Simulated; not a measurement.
```yaml
crystal:
  periodic: [false, false, false]
  atoms:
    - {symbol: C, position_ang: [1.683195, 0.036100, 1.461528]}
    - {symbol: C, position_ang: [1.128184, 1.114594, 0.922338]}
    - {symbol: Sn, position_ang: [-0.094831, 0.995626, -0.785493]}
    - {symbol: F, position_ang: [-1.294894, 2.488475, -0.710500]}
    - {symbol: F, position_ang: [0.917004, 1.408553, -2.360309]}
    - {symbol: C, position_ang: [-1.154597, -0.775581, -1.193133]}
    - {symbol: C, position_ang: [-1.530849, -1.604206, -0.226850]}
    - {symbol: H, position_ang: [2.314546, 0.103613, 2.343940]}
    - {symbol: H, position_ang: [1.547379, -0.961589, 1.053464]}
    - {symbol: H, position_ang: [1.290116, 2.094576, 1.361419]}
    - {symbol: H, position_ang: [-1.382594, -1.000864, -2.230749]}
    - {symbol: H, position_ang: [-2.078278, -2.517973, -0.444045]}
    - {symbol: H, position_ang: [-1.323979, -1.416123, 0.822990]}
basis:
  gaussian: {orbitals: def2-SVPD, final_grid: {core_spheres: 5, valence_spheres: 4, degree: 11}}
magnetization: {spin_polarized: true, initial_magnetization: 1}
hamiltonian: {xc: {name: rPW86-PBE}, dispersion: d3bj}
```

```sh
$ dft run in.yaml --threads 4 --pin off --events-out ev --progress --plain --max-ram 11315MiB
```

Question: How does the program answer? (Best estimate.)

Answer: Computed: The program refused the input.
```
Error: a molecule whose nuclei and cores have a total charge of 70 cannot have a net charge of 0 together with 1 unpaired electrons
```
